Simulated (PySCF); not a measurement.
PySCF input (M06-2X/def2-TZVPD):

```python
from pyscf import gto, scf, dft

mol = gto.M(
    atom='''
    Sb   -0.00000000   -0.00000000   -1.02416695
    Br    0.00000000    0.00000000    1.49235756
    ''',
    basis='def2-tzvpd',
    ecp='def2-tzvp',
    charge=1,
    spin=1,
    symmetry='C2v',
    verbose=4,
)

mf = dft.UKS(mol, xc='m062x').density_fit(auxbasis='def2-universal-jkfit')
mf.grids.level = 4
mf.conv_tol = 1e-9
mf.max_cycle = 100
mf.max_memory = 1500
mf.kernel()
if not mf.converged:
    mf = mf.newton()
    mf.kernel(mf.make_rdm1())
mf.analyze()
```

Output:

```
ECP def2-tzvp not found for  Br
PySCF version 2.14.0

[INPUT] verbose = 4
[INPUT] num. atoms = 2
[INPUT] num. electrons = 57
[INPUT] charge = 1
[INPUT] spin (= nelec alpha-beta = 2S) = 1
[INPUT] symmetry C2v subgroup None
[INPUT] Mole.unit = angstrom
[INPUT] Symbol           X                Y                Z      unit          X                Y                Z       unit  Magmom
[INPUT]  1 Sb     0.000000000000   0.000000000000  -1.024166950000 AA    0.000000000000   0.000000000000  -1.935395041331 Bohr   0.0
[INPUT]  2 Br     0.000000000000   0.000000000000   1.492357560000 AA    0.000000000000   0.000000000000   2.820147068324 Bohr   0.0

nuclear repulsion = 169.276179547562
point group symmetry = Coov, use subgroup C2v
symmetry origin: [0.00000000e+00 0.00000000e+00 3.29603408e-09]
symmetry axis x: [1. 0. 0.]
symmetry axis y: [0. 1. 0.]
symmetry axis z: [0. 0. 1.]
num. orbitals of irrep A1 = 49
num. orbitals of irrep A2 = 12
num. orbitals of irrep B1 = 26
num. orbitals of irrep B2 = 26
number of shells = 37
number of NR pGTOs = 209
number of NR cGTOs = 113
basis = def2-tzvpd
ecp = def2-tzvp

******** <class 'pyscf.df.df_jk.DFSymAdaptedUKS'> ********
method = DFSymAdaptedUKS
initial guess = minao
damping factor = 0
level_shift factor = 0
DIIS = <class 'pyscf.scf.diis.CDIIS'>
diis_start_cycle = 1
diis_space = 8
diis_damp = 0
SCF conv_tol = 1e-09
SCF conv_tol_grad = None
SCF max_cycles = 100
direct_scf = False
number electrons alpha = 29  beta = 28
XC library pyscf.dft.libxc version 7.1.2
    S. Lehtola, C. Steigemann, M. J. T. Oliveira, and M. A. L. Marques,  SoftwareX 7, 1–5 (2018)
XC functionals = m062x
    Y. Zhao and D. G. Truhlar,  Theor. Chem. Acc. 120, 215 (2008)
    Y. Zhao and D. G. Truhlar,  Theor. Chem. Acc. 120, 215 (2008)
radial grids:
    Treutler-Ahlrichs [JCP 102, 346 (1995); DOI:10.1063/1.469408] (M4) radial grids

becke partition: Becke, JCP 88, 2547 (1988); DOI:10.1063/1.454033
pruning grids: <function nwchem_prune>
grids dens level: 4
symmetrized grids: C2v
atomic radii adjust function: <function treutler_atomic_radii_adjust>
small_rho_cutoff = 0
Freeze 0 electrons in irreps []
    57 free electrons in irreps A1 A2 B1 B2
[...]
beta  HOMO (B1) = -0.569981114449284  LUMO (B2) = -0.341383568107943
  HOMO = -0.506401647413  LUMO = -0.356554800017  gap/eV = 4.07754
Extra cycle  E= -2814.07852389349  delta_E= -6.32e-11  |g|= 3.25e-06  |ddm|= 1.47e-05
converged SCF energy = -2814.07852389349  <S^2> = 0.76084795  2S+1 = 2.0108187
**** SCF Summaries ****
Total Energy =                       -2814.078523893489546
Nuclear Repulsion Energy =             169.276179547561810
One-electron Energy =                -4326.175895949952064
Two-electron Energy =                 1342.821192508900822
Two-electron Coulomb Energy =         1453.270912627860980
DFT Exchange-Correlation Energy =     -110.449720118960244
HOMO-LUMO gap [eV] =                     4.077540408373910
Wave-function symmetry = B1
alpha occupancy for each irrep:     A1   A2   B1   B2
                                    14    2    7    6
beta  occupancy for each irrep:     A1   A2   B1   B2
                                    14    2    6    6
**** MO energy ****
alpha MO #1 (A1 #1), energy= -485.598586504861 occ= 1
alpha MO #2 (A1 #2), energy= -63.5823302335823 occ= 1
alpha MO #3 (A1 #3), energy= -57.4011512753908 occ= 1
alpha MO #4 (B2 #1), energy= -57.399952457437 occ= 1
alpha MO #5 (B1 #1), energy= -57.3996457633166 occ= 1
alpha MO #6 (A1 #4), energy= -9.24749203759697 occ= 1
alpha MO #7 (A1 #5), energy= -7.06888243511924 occ= 1
alpha MO #8 (B2 #2), energy= -7.06450758095105 occ= 1
alpha MO #9 (B1 #2), energy= -7.06271715387388 occ= 1
alpha MO #10 (A1 #6), energy= -6.26957120735437 occ= 1
alpha MO #11 (B2 #3), energy= -4.47405594314012 occ= 1
alpha MO #12 (A1 #7), energy= -4.46347672196251 occ= 1
alpha MO #13 (B1 #3), energy= -4.46342213463355 occ= 1
alpha MO #14 (A1 #8), energy= -3.10296526368546 occ= 1
alpha MO #15 (B2 #4), energy= -3.10187305988679 occ= 1
alpha MO #16 (B1 #4), energy= -3.09965900036936 occ= 1
alpha MO #17 (A2 #1), energy= -3.09555715056724 occ= 1
alpha MO #18 (A1 #9), energy= -3.09534482004192 occ= 1
alpha MO #19 (A1 #10), energy= -1.75593364344265 occ= 1
alpha MO #20 (A2 #2), energy= -1.75212119552681 occ= 1
alpha MO #21 (B2 #5), energy= -1.75200441845971 occ= 1
alpha MO #22 (A1 #11), energy= -1.74471611902476 occ= 1
alpha MO #23 (B1 #5), energy= -1.74287540442225 occ= 1
alpha MO #24 (A1 #12), energy= -1.07210239076021 occ= 1
alpha MO #25 (A1 #13), energy= -0.858571851159098 occ= 1
alpha MO #26 (A1 #14), energy= -0.611533552408929 occ= 1
alpha MO #27 (B1 #6), energy= -0.593192840579903 occ= 1
alpha MO #28 (B2 #6), energy= -0.576883466999021 occ= 1
alpha MO #29 (B1 #7), energy= -0.506401647413213 occ= 1
alpha MO #30 (B2 #7), energy= -0.356554800017165 occ= 0
alpha MO #31 (A1 #15), energy= -0.257888719258204 occ= 0
alpha MO #32 (A1 #16), energy= -0.136338125582506 occ= 0
alpha MO #33 (A2 #3), energy= -0.0920391452738518 occ= 0
alpha MO #34 (A1 #17), energy= -0.0908868801038992 occ= 0
alpha MO #35 (B2 #8), energy= -0.0874774486710953 occ= 0
alpha MO #36 (B1 #8), energy= -0.0841112059610879 occ= 0
alpha MO #37 (A1 #18), energy= -0.0794416968359406 occ= 0
alpha MO #38 (B2 #9), energy= -0.0722712082368764 occ= 0
alpha MO #39 (A1 #19), energy= -0.0687714499386299 occ= 0
alpha MO #40 (B1 #9), energy= -0.068309865801765 occ= 0
alpha MO #41 (A1 #20), energy= -0.00819269387041946 occ= 0
alpha MO #42 (B2 #10), energy= -0.00183448639307926 occ= 0
alpha MO #43 (B1 #10), energy= 0.00342439691850416 occ= 0
alpha MO #44 (A2 #4), energy= 0.0181285514487755 occ= 0
alpha MO #45 (A1 #21), energy= 0.0184992881127258 occ= 0
alpha MO #46 (B2 #11), energy= 0.0599287434225175 occ= 0
alpha MO #47 (A1 #22), energy= 0.0627070465605663 occ= 0
alpha MO #48 (B1 #11), energy= 0.0665304399537092 occ= 0
alpha MO #49 (A2 #5), energy= 0.104935103790724 occ= 0
alpha MO #50 (A1 #23), energy= 0.110025264098091 occ= 0
alpha MO #51 (A1 #24), energy= 0.134206501790575 occ= 0
alpha MO #52 (A1 #25), energy= 0.140971179217743 occ= 0
alpha MO #53 (B1 #12), energy= 0.151870127187237 occ= 0
alpha MO #54 (B2 #12), energy= 0.152425798781117 occ= 0
alpha MO #55 (B2 #13), energy= 0.241954301385128 occ= 0
alpha MO #56 (A1 #26), energy= 0.243298307250024 occ= 0
alpha MO #57 (B1 #13), energy= 0.246587398343038 occ= 0
alpha MO #58 (A1 #27), energy= 0.313502556048167 occ= 0
alpha MO #59 (A2 #6), energy= 0.313842329359763 occ= 0
alpha MO #60 (A1 #28), energy= 0.329280372253539 occ= 0
alpha MO #61 (B2 #14), energy= 0.329530673954544 occ= 0
alpha MO #62 (B1 #14), energy= 0.332398473020497 occ= 0
alpha MO #63 (A1 #29), energy= 0.453445701893167 occ= 0
alpha MO #64 (B2 #15), energy= 0.508157311851321 occ= 0
alpha MO #65 (B1 #15), energy= 0.518757725001656 occ= 0
alpha MO #66 (A2 #7), energy= 0.527418519920639 occ= 0
alpha MO #67 (A1 #30), energy= 0.535065136599231 occ= 0
alpha MO #68 (B2 #16), energy= 0.608686046883371 occ= 0
alpha MO #69 (B1 #16), energy= 0.610940416780231 occ= 0
alpha MO #70 (A1 #31), energy= 0.647461053916584 occ= 0
alpha MO #71 (B1 #17), energy= 0.654492289729802 occ= 0
alpha MO #72 (B2 #17), energy= 0.658252485133964 occ= 0
alpha MO #73 (A1 #32), energy= 0.716658351419577 occ= 0
alpha MO #74 (A1 #33), energy= 1.00879130624561 occ= 0
alpha MO #75 (A2 #8), energy= 1.08437115322173 occ= 0
alpha MO #76 (A1 #34), energy= 1.08467789516555 occ= 0
alpha MO #77 (A1 #35), energy= 1.11823558445484 occ= 0
alpha MO #78 (B1 #18), energy= 1.12201605740601 occ= 0
alpha MO #79 (B2 #18), energy= 1.12608591861816 occ= 0
alpha MO #80 (B2 #19), energy= 1.34024770179717 occ= 0
alpha MO #81 (B1 #19), energy= 1.34543755918101 occ= 0
alpha MO #82 (A1 #36), energy= 1.34580416689111 occ= 0
alpha MO #83 (A2 #9), energy= 1.34614689997284 occ= 0
alpha MO #84 (A1 #37), energy= 1.35124590288245 occ= 0
alpha MO #85 (B1 #20), energy= 1.36168173146315 occ= 0
alpha MO #86 (B2 #20), energy= 1.36172666374164 occ= 0
alpha MO #87 (A1 #38), energy= 1.36730799418412 occ= 0
alpha MO #88 (A2 #10), energy= 1.36780117067043 occ= 0
alpha MO #89 (B2 #21), energy= 1.50168413521021 occ= 0
alpha MO #90 (B1 #21), energy= 1.50391692323139 occ= 0
alpha MO #91 (B1 #22), energy= 1.55966897896656 occ= 0
alpha MO #92 (B2 #22), energy= 1.56119201890564 occ= 0
alpha MO #93 (A1 #39), energy= 1.63867396623561 occ= 0
alpha MO #94 (A1 #40), energy= 1.91505395740046 occ= 0
alpha MO #95 (B1 #23), energy= 2.07365073997669 occ= 0
alpha MO #96 (B2 #23), energy= 2.07431229653201 occ= 0
alpha MO #97 (A1 #41), energy= 2.09702626716216 occ= 0
alpha MO #98 (A2 #11), energy= 2.10471395918855 occ= 0
alpha MO #99 (B2 #24), energy= 2.21269488318794 occ= 0
alpha MO #100 (B1 #24), energy= 2.23601805614591 occ= 0
alpha MO #101 (A1 #42), energy= 2.42624684596018 occ= 0
alpha MO #102 (A1 #43), energy= 3.24008085489089 occ= 0
[...]
```
